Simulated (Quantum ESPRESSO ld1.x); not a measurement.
Cm2+, configuration [Rn] 5f8.

Calculated with ld1.x of Quantum ESPRESSO 7.5: scalar-relativistic Kohn-Sham, Slater X-alpha with alpha = 1, spin-unpolarised, spherical densities, point nucleus.

Energy parts (eV):
| part | energy |
|---|---|
| total | -855662.0 |
| kinetic | 1027860.1 |
| electron-nucleus | -2180075.2 |
| Hartree | 316491.6 |
| exchange | -19938.6 |

Orbitals (lengths in bohr, moments of r in powers of bohr; <r^-3> diverges for s and p1/2; r(max) is where P^2 peaks; r(90%) holds 90 % of the orbital's charge):
| orbital | occ. | eigenvalue (eV) | <r^-3> | r(90%) | <r^2> | r(max) |
|---|---|---|---|---|---|---|
| 1s | 2 | -129468 | - | 0.0238 | 0.0002302 | 0.007477 |
| 2s | 2 | -24709.0 | - | 0.0838 | 0.003414 | 0.04502 |
| 2p | 6 | -20209.4 | 57610 | 0.0827 | 0.003130 | 0.03898 |
| 3s | 2 | -6361.29 | - | 0.203 | 0.02184 | 0.1277 |
| 3p | 6 | -5123.89 | 14260 | 0.214 | 0.02384 | 0.1316 |
| 3d | 10 | -4128.05 | 1523 | 0.202 | 0.01989 | 0.1077 |
| 4s | 2 | -1684.06 | - | 0.424 | 0.09949 | 0.2833 |
| 4p | 6 | -1279.39 | 3861 | 0.464 | 0.1174 | 0.3048 |
| 4d | 10 | -899.001 | 379.9 | 0.490 | 0.1268 | 0.3070 |
| 4f | 14 | -504.436 | 87.14 | 0.498 | 0.1217 | 0.2636 |
| 5s | 2 | -395.984 | - | 0.856 | 0.4126 | 0.5801 |
| 5p | 6 | -267.409 | 967.7 | 0.974 | 0.5277 | 0.6465 |
| 5d | 10 | -139.270 | 79.14 | 1.15 | 0.7171 | 0.7230 |
| 6s | 2 | -71.9899 | - | 1.89 | 1.981 | 1.221 |
| 6p | 6 | -41.4102 | 153.7 | 2.38 | 3.057 | 1.469 |
| 5f | 8 | -22.7061 | 9.098 | 1.89 | 1.698 | 0.8988 |
| 7s | 0 | -15.9527 | - | 4.52 | 11.25 | 2.876 |
| 6d | 0 | -15.2577 | 6.523 | 3.68 | 6.966 | 2.064 |

The highest occupied level is 5f at -22.706 eV. For comparison, the ionisation energy in NIST's Atomic Spectra Database is 20.1 eV (semi-empirical). In exact Kohn-Sham theory the highest level is minus the ionisation energy, but local and semilocal functionals leave it too shallow, through self-interaction and a potential that decays too fast; potentials with the right tail come closer.

Beside tabulated values, note that spin-unpolarised runs miss the spin-polarisation part of the exchange energy of open shells, and scalar-relativistic runs lack spin-orbit coupling.

Run time: the run behind this took 0.74 s of wall time on one thread (processor not recorded).
